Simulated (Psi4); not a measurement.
Here is a job for Psi4.
```
memory 2 GB

molecule {
1 2
  O    -1.48961561    0.17688023   -0.04245102
  Si   -0.00491603   -0.05453814    0.03992787
  O     1.49821866   -0.08143848   -0.02742276
}

set basis cc-pv(d+d)z
set reference uks

energy('cam-b3lyp')
print_variables()
```

Task: Estimate the <S^2> that CAM-B3LYP/cc-pV(D+d)Z in Psi4 returns for this input.

Result: 0.810

Task: What is the computed total energy (CAM-B3LYP/cc-pV(D+d)Z)?

Result: -439.4391 Eh

Task: Estimate the nuclear repulsion energy that CAM-B3LYP/cc-pV(D+d)Z returns for this input.

Result: 90.0602 Eh

These values belong to the state on which the SCF converged, which isn't shown to be the lowest.
